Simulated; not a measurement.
Effect of the nuclear size on neutral radon, [Rn]. All-electron calculation, Dirac Kohn-Sham, relativistic LDA (MacDonald-Vosko exchange, VWN5 correlation), spin-unpolarised, spherical densities, finite nucleus; Fermi nuclear charge, rms radius 5.6915 fm. Program: a radial shooting solver on a logarithmic mesh with Libxc functionals. The rms radius is varied about that value; shifts are against it.

| rms radius (fm) | total energy shift (eV) | density at nucleus (e/bohr^3) | 1s1/2 shift (meV) | 2s1/2 shift (meV) | 5p1/2 shift (meV) | 6s1/2 shift (meV) | 6p1/2 shift (meV) | 6p3/2 shift (meV) | 7s1/2 (empty) shift (meV) |
|---|---|---|---|---|---|---|---|---|---|
| 5.0256 | -43.7 | 3.927e+06 | -17100 | -2710 | -0.167 | -5.64 | 0.135 | 0.380 | -0.440 |
| 5.1906 | -33.1 | 3.866e+06 | -13000 | -2050 | -0.128 | -4.27 | 0.102 | 0.288 | -0.334 |
| 5.6915 | 0 | 3.698e+06 | 0.000 | 0.000 | 0.000 | 0.000 | 0.000 | 0.000 | 0.000 |
| 6.0842 | 27.1 | 3.58e+06 | 10600 | 1680 | 0.109 | 3.49 | -0.083 | -0.236 | 0.273 |
| 6.4257 | 51.4 | 3.487e+06 | 20100 | 3180 | 0.209 | 6.62 | -0.157 | -0.447 | 0.517 |

Slopes of the eigenvalues against <r^2> in GHz/fm^2, as finite differences over the two radii next to the reference (eigenvalue slopes, not the field-shift constants of lines): 1s1/2 566000, 2s1/2 89500, 5p1/2 5.68, 6s1/2 186, 6p1/2 -4.45, 6p3/2 -12.6, 7s1/2 (empty) 14.5.

Run times: 5 timed runs behind this took 0.24 s of wall time each, on one thread (processor not recorded).
